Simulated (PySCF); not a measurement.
**How the electrostatic solvation energy scales with the dielectric constant**

System: ethyl chloride (C2H5Cl), singlet, at a GFN2-xTB geometry. Level: B3LYP/6-31G* run with PySCF. Sums are taken with unrounded values, so a last digit can differ.

IEF-PCM at a fixed geometry gives E(solvent) - E(gas) = -2.66 kcal/mol in dimethylsulfoxide (ε = 46.826). Other solvents: methanol (ε = 32.613), dichloromethane (ε = 8.93), chloroform (ε = 4.7113).

Question: Estimate the other solvents by scaling with f(ε) = (ε - 1)/(2ε + 1) (Onsager, for a dipole).

Answer: f = 0.4842 for dimethylsulfoxide; each estimate is -2.66 × f(ε)/0.4842.
| solvent | f(ε) | estimate (kcal/mol) | IEF-PCM run (kcal/mol) |
|---|---|---|---|
| methanol | 0.4774 | -2.62 | -2.62 |
| dichloromethane | 0.4205 | -2.31 | -2.29 |
| chloroform | 0.3561 | -1.95 | -1.93 |
The scaling leaves out higher multipoles, the cavity's shape and the solute's polarisation. Cavity and dispersion terms are in neither column.
